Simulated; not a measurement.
C2H3F2, SMILES [CH2]C(F)F, multiplicity 2.

Geometry optimised at B3LYP-D3(BJ)/def2-SVP. The isomer is the one that the SMILES or the coordinates give; other isomers of the formula were not compared.

Two levels are set side by side: PBE/def2-SVPD and ωB97X-V/def2-SVPD. Energy differences of separate SCF runs at the same geometry; the states with an electron removed or added have multiplicity 1 and 1. Differences are taken from unrounded values.

```json
[
 {"quantity": "vertical ionisation energy (eV)", "ωB97X-V": "10.27", "PBE": "10.21", "PBE minus ωB97X-V": "-0.06"},
 {"quantity": "vertical electron affinity (eV)", "ωB97X-V": "0.52", "PBE": "0.59", "PBE minus ωB97X-V": "0.07"}
]
```
